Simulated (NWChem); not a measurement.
```tsv
	SMILES	formula	geometry optimised at
A	C=C=CSC	C4H6S	PBE0/def2-SVP
B	[SiH2](O)F	SiH3OF	B3LYP/6-31G* (spherical d)
C	C#C[SiH](F)C#C	C4H3FSi	B3LYP/6-31G* (spherical d)
D	C[Si](N)(O)Cl	CH6ClNOSi	PBE0/def2-SVP
```

**Question.** Rank by solvation free energy in water, lowest first, as NWChem gives it at B3LYP/def2-SVP with SMD on gas-phase geometries. Flexible species stand in one conformer each, which need not be the lowest.

**Answer.** D (-6.0 kcal/mol), B (-3.7 kcal/mol), A (0.5 kcal/mol), C (1.6 kcal/mol)
